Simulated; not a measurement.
Input (wB97M-V/def2-TZVPD):

Input:
```yaml
crystal:
  periodic: [false, false, false]
  atoms:
    - {symbol: Cu, position_ang: [-0.00000000, -0.00000000, -0.44364752]}
    - {symbol: F, position_ang: [0.00000000, 0.00000000, 1.42953089]}
basis:
  gaussian:
    orbitals: def2-TZVPD
hamiltonian:
  xc: {name: wB97M-V}
total_charge: -1
magnetization: {spin_polarized: true, initial_magnetization: 1}
output: {forces: true}
```

Output:

```
Functional definition: wB97M-V
integrals: 0.04 GiB planned
735 factors; their error is unknown
integrals: 0.07 GiB planned
131 factors; integrals over basis functions are off by at most 1.2e-4 eV
mean field: 0.50 GiB planned
mean field evaluation 1: about -47342.1649 eV, gradient 9.4e1 eV
mean field evaluation 2: about -47310.3757 eV, gradient 1.8e2 eV
mean field evaluation 4: about -47356.6949 eV, gradient 2.6e0 eV
mean field evaluation 8: about -47356.8813 eV, gradient 4.6e-1 eV
mean field evaluation 16: about -47356.9677 eV, gradient 2.2e-3 eV
mean field -47356.96771087 eV, -1740.3364636687 hartree, gradient 3.3e-5 eV, S^2 0.754530; 0 other end points of the search recorded, 0 dependent functions left out
the calculation of the forces begins
reference -47356.96774458 eV, -1740.3364649076 hartree; 20, 19 occupied and 68, 69 virtual orbitals, 735 factors
Total energy: -47356.96774458 eV, -1740.3364649076 hartree
Atom 0 at    -0.000000    -0.000000    -0.443648 Å, force    -0.000000    -0.000000     0.005001 eV/Å
Atom 1 at     0.000000     0.000000     1.429531 Å, force    -0.000000     0.000000    -0.005001 eV/Å
Dipole moment:     0.000000    -0.000000    -0.097820 e Å
```

The spin state was set by rule; other spins were not relaxed.
